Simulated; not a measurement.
Start from `C[Si](F)(Cl)C#N` and change one atom or group to get `C[Si](F)(F)C#N`.

PBE0-D4/def2-TZVP geometries, multiplicity 1.

| property | `C[Si](F)(Cl)C#N` |
| --- | --- |
| HOMO–LUMO gap (ωB97M-V/def2-TZVPP) / eV | 13.19 |
| HOMO–LUMO gap (B3LYP/def2-TZVPP) / eV | 8.32 |
| HOMO energy (ωB97M-V/def2-TZVPP) / eV | -12.09 |
| LUMO energy (B3LYP/def2-TZVPP) / eV | -1.23 |
| LUMO energy (PBE/def2-TZVPP) / eV | -2.00 |
| HOMO energy (PBE0/def2-TZVPP) / eV | -9.81 |

(1) What does the change do to each property? (An estimate is asked.)

Results:

(1) The program gave:
```json
{"property": "HOMO–LUMO gap (ωB97M-V/def2-TZVPP) / eV", "`C[Si](F)(F)C#N`": "13.83", "shift": "0.64"}
{"property": "HOMO–LUMO gap (B3LYP/def2-TZVPP) / eV", "`C[Si](F)(F)C#N`": "8.87", "shift": "0.55"}
{"property": "HOMO energy (ωB97M-V/def2-TZVPP) / eV", "`C[Si](F)(F)C#N`": "-12.60", "shift": "-0.51"}
{"property": "LUMO energy (B3LYP/def2-TZVPP) / eV", "`C[Si](F)(F)C#N`": "-1.16", "shift": "0.07"}
{"property": "LUMO energy (PBE/def2-TZVPP) / eV", "`C[Si](F)(F)C#N`": "-1.92", "shift": "0.08"}
{"property": "HOMO energy (PBE0/def2-TZVPP) / eV", "`C[Si](F)(F)C#N`": "-10.28", "shift": "-0.47"}
```

With PBE0 the HOMO falls by 0.47 eV and the LUMO rises by 0.10 eV, so the gap widens by about 0.57 eV. PBE moves the HOMO by -0.35 eV and ωB97M-V by -0.51 eV.

B3LYP here is the variant with VWN-RPA as its local correlation; programs differ in this.

Positive LUMOs are unbound, so they and the gaps depend on the basis.

Wall-clock times of runs on species here (9 atoms): PBE0-D4/def2-TZVPP single point (2 runs), 1.9 to 5.5 s each on 2 to 4 threads; PBE0-D4/def2-TZVP vibrational analysis (2 runs), 95 s to 1.8 min each on 2 to 4 threads, plus one NVIDIA H100 GPU for one of the runs. They ran on AMD EPYC 7R13 or Arm Neoverse V2. The hosts and some GPUs were shared, and the program was a development build.
